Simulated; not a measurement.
Q: Coherent X-ray form factor from a spherical all-electron density. All-electron calculation, scalar-relativistic Kohn-Sham, LB94 model potential, spin-polarised, spherical densities, finite nucleus; Fermi nuclear charge, rms radius of each element as measured or else 0.836 A^(1/3) + 0.57 fm. Program: a radial shooting solver on a logarithmic mesh with Libxc functionals.

| sin(theta)/lambda (1/angstrom) | f0 (electrons) |
|---|---|
| 0.05 | 53.935 |
| 0.1 | 53.741 |
| 0.15 | 53.420 |
| 0.2 | 52.975 |
| 0.25 | 52.411 |
| 0.3 | 51.734 |
| 0.4 | 50.069 |
| 0.5 | 48.045 |
| 0.6 | 45.739 |
| 0.8 | 40.608 |
| 1 | 35.307 |
| 1.25 | 29.210 |
| 1.5 | 24.229 |
| 2 | 17.864 |

The species is in the configuration that NIST lists as its ground one. Which atom or ion scatters so?

A: The neptunium ion Np39+, [Kr] 4d10 4f8. Extrapolating in s^2 from the first two rows gives f0(0) = 54.0, near the electron count 54; among species with that count, the fall with angle is slower the higher Z, and the table is that of Z = 93.

Time and hardware: the calculation behind this took 0.43 s of wall time on one thread (processor not recorded).
